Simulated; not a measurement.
Reactions of H₉NSi₂Sn, SMILES `[SiH3][NH][SnH2][SiH3]`.

Gas-phase electronic energies from the program, PBE0-D4/def2-TZVP geometries. CBS: MP2 limit from def2 TZ/QZ plus the TZ coupled-cluster correction, frozen cores. This one scheme is used for every species. DFT in def2-TZVPP. Elements past krypton have def2 core potentials. For Ge, Mg, Sn outer-core shells are correlated without core-valence functions, which leaves a few kJ/mol of doubt a bond. Scalar relativity is left out up to krypton. Each species was taken in one conformer, which may not be the lowest.

```tsv
reaction	PBE-D4 (kcal/mol)	PBE0-D4 (kcal/mol)	CCSD(T)/CBS(def2) (kcal/mol)
`[SiH3][NH][SnH2][SiH3]` + `C[Si](O)(F)F` → `O[Si](F)(F)[SiH3]` + `C[NH][SnH2][SiH3]`	34.4	37.5	41.2
`[SiH3][NH][SnH2][SiH3]` + `CCO` → `CCO[SiH3]` + `[SiH3][NH][SnH3]`	-9.3	-10.6	-13.3
`[SiH3][NH][SnH2][SiH3]` + `[CH3][Ge][OH]` → `[CH3][Ge][O][SiH3]` + `[SiH3][NH][SnH3]`	-10.9	-12.8	-15.8
`[SiH3][NH][SnH2][SiH3]` + `C=CCN` → `[SiH3][NH][SnH3]` + `C=CCN[SiH3]`	-2.2	-3.1	-4.4
`[SiH3][NH][SnH2][SiH3]` + `NC(N)=CO` → `[OH][SnH2][NH][SiH3]` + `NC(N)=C[SiH3]`	-23.9	-24.2	-27.6
`[SiH3][NH][SnH2][SiH3]` + `N[SiH2]O[SiH3]` → `N[SiH2]O[SiH2][SiH3]` + `[SiH3][NH][SnH3]`	5.5	6.0	8.2
`[SiH3][NH][SnH2][SiH3]` + `[OH][Mg][SH]` → `[SiH3][O][Mg][SH]` + `[SiH3][NH][SnH3]`	-16.5	-18.3	-21.6
`[SiH3][NH][SnH2][SiH3]` + `CC` → `C[CH2][SnH2][SiH3]` + `N[SiH3]`	6.4	6.8	7.5
`[SiH3][NH][SnH2][SiH3]` + `OB(S)Cl` → `[SiH3]OB(S)Cl` + `[SiH3][NH][SnH3]`	-7.7	-9.3	-12.3
```

Largest T1 diagnostic: 0.014, for `[CH3][Ge][OH]`.

Wall-clock times of runs on species here (5 to 14 atoms): PBE-D4/def2-TZVPP single point (23 runs), 0.65 to 4.9 s each on 2 to 4 threads, plus one NVIDIA H100 GPU for 2 of the runs; PBE0-D4/def2-TZVP vibrational analysis (16 runs), 15 s to 7.9 min each on 2 to 4 threads, plus one NVIDIA H100 GPU for one of the runs. They ran on various AMD EPYC and Arm Neoverse processors (where recorded). Some hosts and some GPUs were shared, so the times are rough. The program was a development build.
